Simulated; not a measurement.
Reactions of CH7N2Y (`[CH3][Y]([NH2])[NH2]`).

Program: an electronic-structure code. Geometries: PBE0-D4/def2-TZVP. ΔE: electronic, gas phase. CBS: MP2 limit from def2 TZ/QZ plus the TZ coupled-cluster correction, frozen cores. This one scheme is used for every species. Elements past krypton have def2 core potentials. For Y outer-core shells are correlated without core-valence functions, which leaves a few kJ/mol of doubt a bond. One conformer a species, not always the lowest.

Q: Order these by ΔE at CCSD(T)/CBS, lowest first. (Estimate.)
A. `[CH3][Y]([NH2])[NH2]` + CH₃OH → `C[O][Y]([NH2])[NH2]` + CH₄
B. `[CH3][Y]([NH2])[NH2]` + CH₄ → `[CH3][Y]([CH3])[NH2]` + NH₃
C. `[CH3][Y]([NH2])[NH2]` + H–F → `[NH2][Y]([NH2])[F]` + CH₄
D. `[CH3][Y]([NH2])[NH2]` + NH₃ → `[NH2][Y]([NH2])[NH2]` + CH₄
E. `[CH3][Y]([NH2])[NH2]` + HCl → `[NH2][Y]([NH2])[Cl]` + CH₄
F. `[CH3][Y]([NH2])[NH2]` + H–F → `[CH3][Y]([NH2])[F]` + NH₃
G. `[CH3][Y]([NH2])[NH2]` + `C[SiH](Cl)CCl` → `[CH3][Y]([CH3])[NH2]` + `N[SiH](Cl)CCl`
H. `[CH3][Y]([NH2])[NH2]` + `[CH3][Y]([OH])[F]` → `[NH2][Y]([NH2])[OH]` + `[CH3][Y]([CH3])[F]`

A: E (-270.2 kJ/mol), C (-258.7 kJ/mol), A (-206.0 kJ/mol), F (-133.7 kJ/mol), D (-122.5 kJ/mol), H (+4.8 kJ/mol), G (+67.8 kJ/mol), B (+127.8 kJ/mol).

Largest T1 diagnostic: 0.014, for `[CH3][Y]([OH])[F]`.

Wall times of runs on species here (2 to 12 atoms): PBE0-D4/def2-TZVP relaxation (17 runs), 0.65 s to 3.3 min each; PBE0-D4/def2-TZVP vibrational analysis (16 runs), 1.2 s to 7 min each. They ran on 2 to 4 threads of various AMD EPYC, Arm Neoverse and Intel Xeon processors (where recorded). Some hosts were shared, and the program was a development build.
